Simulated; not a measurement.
**A correction line for B2PLYP/def2-TZVPP: vertical ionisation energy**

The vertical ionisation energy (cation less neutral) in eV of 8 O-containing molecules: x at B2PLYP/def2-TZVPP, y at CCSD(T)/def2-TZVPP. Shapes, held fixed at every level: PBE0-D4/def2-TZVP. Flexible molecules stand in one conformer, not always the lowest. Programs: an electronic-structure code.

| molecule | x (eV) | y (eV) |
| --- | --- | --- |
| C4H13GaO (SMILES C[O+](C)[GaH-]([CH3])[CH3]) | 9.04 | 9.23 |
| AlH(CH3)2(OH2) | 9.21 | 9.43 |
| C6H8O2 (1,4-cyclohexanedione) | 9.67 | 9.71 |
| C4H8O2 (2-methyl-1,3-dioxolane) | 9.87 | ? |
| C6H12O (1-methylcyclopentanol) | 9.99 | 10.15 |
| C6H12O3 (SMILES CCOC(C)OC(C)=O) | 10.08 | 10.17 |
| C5H12O (2-methyl-1-butanol) | 10.12 | 10.32 |
| C5H10O2 (pivalic acid) | 10.26 | 10.32 |

**Question.** Fit y = c + s·x to the known rows and predict y for C4H8O2.

**Answer.** 
1. Means of the 7 rows: x = 9.7671, y = 9.904.
2. Σ(Δx)² = 1.3635, Σ(Δx·Δy) = 1.2629, so the slope is 1.2629/1.3635 = 0.92622.
3. Intercept: 9.904 − (0.92622) × 9.7671 = 0.858. The largest residual of the fit is 0.10.
4. C4H8O2: 0.858 + 0.92622 × 9.87 = 10.00 eV.

CCSD(T)/def2-TZVPP gives 9.97 eV, so the prediction is off by +0.03 eV, within the largest residual. Uncorrected, B2PLYP/def2-TZVPP misses C4H8O2 by -0.10 eV, and the other rows by 0.14 on average. The line removes about 70 % of this miss. Left out in turn, the other rows are missed by 0.06 eV on average, so much of the error is systematic among these molecules. Cations run unrestricted. Relativity is left out for Ga. Outer-core shells of Ga are correlated, in sets that cover them unevenly.

Timing: 16 timed runs behind this (inputs of 13 to 21 atoms) took 2.3 to 36 s of wall time each (median 12 s), on 2 to 6 threads of AMD EPYC 7R13 (where recorded), plus one NVIDIA H100 GPU for 15 of the runs. Some hosts and some GPUs were shared, so the times are rough. The program was a development build.
